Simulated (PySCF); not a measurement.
Match the calculated data to a structure.

All candidates are CH11GeNSi2.

- UV, first state: lowest singlet excitation: 6.13 eV (202 nm, f = 0.001) [TDDFT CAM-B3LYP/def2-SVPD]
- XPS: Si2p3/2 106.9 (×2), C1s 290.4, N1s 403.5, Si1s 1846.8 (×2) eV [ΔSCF SCAN, pcX-2 on the ionised atom, pcseg-1 elsewhere, spin-free X2C, 2p3/2 from a spin–orbit splitting computed afterwards within the 2p shell]
- Rotational structure: rotational constants A, B, C: 2.509, 1.402, 0.968 GHz [PBE0-D3(BJ)/def2-SVP]
- Dipole: 1.30 D [CAM-B3LYP/def2-SVPD]
- 13C NMR: chemical shifts (computed TMS as zero) by class: -2.3 (1 C) ppm [GIAO B3LYP/pcSseg-1]
- Polarisability: 103.2 au [CAM-B3LYP/def2-SVPD]
- 1H NMR: chemical shifts (computed TMS as zero) by class: 4.87 (2 H), 4.65 (6 H), 0.62 (3 H) ppm [GIAO B3LYP/pcSseg-1]

The electronic properties come from PySCF, for the isolated species, density fitting. Levels stand in brackets. The structure is a single PBE0-D3(BJ)/def2-SVP conformer in the gas phase; no vibrational or solvent corrections. Relativistic effects, spin–orbit coupling among them, are left out (core-ionisation runs apart) although an element past zinc is present. Each NMR value is the plain mean over a class of atoms that symmetry, rotation or inversion makes alike.

Question: Which candidate is it?
A. `[CH3][GeH2][N]([SiH3])[SiH3]`
B. `[SiH3]C[SiH2][NH][GeH3]`
C. `CN[Si@@H]([SiH3])[GeH3]`

Answer: A. It is `[CH3][GeH2][N]([SiH3])[SiH3]`. Numbering: `[CH3:1][GeH2:2][N:3]([SiH3:4])[SiH3:5]`. The one carbon: sp3 carbon bound to germanium [C1] (-2.3 ppm). Hydrogen classes from least to most shielded: 2 H on a germanium bonded to C, N and 2 H, Ge2 (4.87 ppm), 6 H on 2 SiH3 silicons, Si4/Si5 (4.65 ppm), 3 H on an sp3 carbon bound to germanium, C1 (0.62 ppm, a mean of values up to 0.6 ppm apart in this geometry). The core levels belong to: Si2p3/2 106.9 eV, SiH3 silicon [Si4/Si5]; C1s 290.4 eV, sp3 carbon bound to germanium [C1]; N1s 403.5 eV, nitrogen bridging silicon atoms [N3]; Si1s 1846.8 eV, SiH3 silicon [Si4/Si5]. One atom of each topological class was ionised and stands for its class. No core level of Ge was computed. The optimised geometry has point group C1 and is an asymmetric top. NMR values of atoms bound to Ge lack the spin–orbit term that these neighbours bring.

The others, at the same levels:
- `[SiH3]C[SiH2][NH][GeH3]` fails: its computed core binding energies are Si2p3/2 106.5, Si2p3/2 106.6, C1s 289.7, N1s 403.9, Si1s 1846.2, Si1s 1846.5 eV, rotational constant A is 2.864 GHz (against 2.509 GHz) and smallest rotational constant is 0.761 GHz (against 0.968 GHz).
- `CN[Si@@H]([SiH3])[GeH3]` fails: its computed 13C shifts are 35.2 (1 C) ppm, core binding energies are Si2p3/2 106.1, Si2p3/2 106.3, C1s 291.6, N1s 404.3, Si1s 1845.8, Si1s 1846.1 eV and 1H shifts are 5.10 (1 H), 3.45 (3 H), 3.37 (3 H), 2.70 (3 H), -1.01 (1 H) ppm.

Each candidate is one conformer, not necessarily the lowest. The conformers computed, where there is a choice (atom-mapped SMILES and torsion angles):
- `[CH3:1][GeH2:2][N:3]([SiH3:4])[SiH3:5]`: C1–Ge2–N3–Si4 35°
- `[SiH3:1][CH2:2][SiH2:3][NH:4][GeH3:5]`: Si1–C2–Si3–N4 -39°, C2–Si3–N4–Ge5 -70°
- `[CH3:1][NH:2][Si@@H:3]([SiH3:4])[GeH3:5]`: C1–N2–Si3–Si4 68°

Cost: 8 timed runs behind this (inputs of 16 atoms) took 22 s to 2 min of wall time each (median 61 s), on one thread (processor not recorded). Among them: B3LYP/pcSseg-1 NMR shielding (2 runs), 22 to 28 s each; TDDFT CAM-B3LYP/def2-SVPD, 1.8 min; PBE0-D3(BJ)/def2-SVP geometry optimisation (2 runs), 1.9 to 2 min each. This isn't a like-for-like benchmark.
